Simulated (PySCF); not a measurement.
Ra⁵⁸⁺: ionisation energy

Ra⁵⁸⁺ [Ar] 3d10 4s2 (1S) → Ra⁵⁹⁺ [Ar] 3d10 4s1 (2S), as a difference of total energies. Computed with PySCF 2.14 in an uncontracted even-tempered set (18 s from 8.9 bohr⁻², ratio 2.5; 14 p from 12 bohr⁻², ratio 2.5; 7 d from 20 bohr⁻², ratio 2.5; 4 f from 51 bohr⁻², ratio 2.7; 4 g from 77 bohr⁻², ratio 2.7), with scalar relativity by spin-free X2C-1e. Correlated levels: outer shells: [Ne] frozen; virtual orbitals above 40 to 60 times the deepest correlated orbital energy dropped. The calculations carry no spin-orbit coupling.

```tsv
method	ionisation energy (eV)
UHF	3952.9
LDA	3962.9
PBE	3964.3
PBE0	3961.7
r2SCAN	3956.5
PW91	3964.9
BP86	3963.1
MP2 (outer shells)	3955.9
SCS-MP2 (outer shells)	3955.9
```

Task: How much does correlation contribute at MP2 (outer shells)?

Result: 3955.9 − (3952.9) = 3.0 eV, measured against UHF.

Breit and QED terms and the two-electron picture change are absent.

For comparison: 3959 ± 6 eV (theoretical estimate listed by NIST; NIST Atomic Spectra Database, ionization energies).
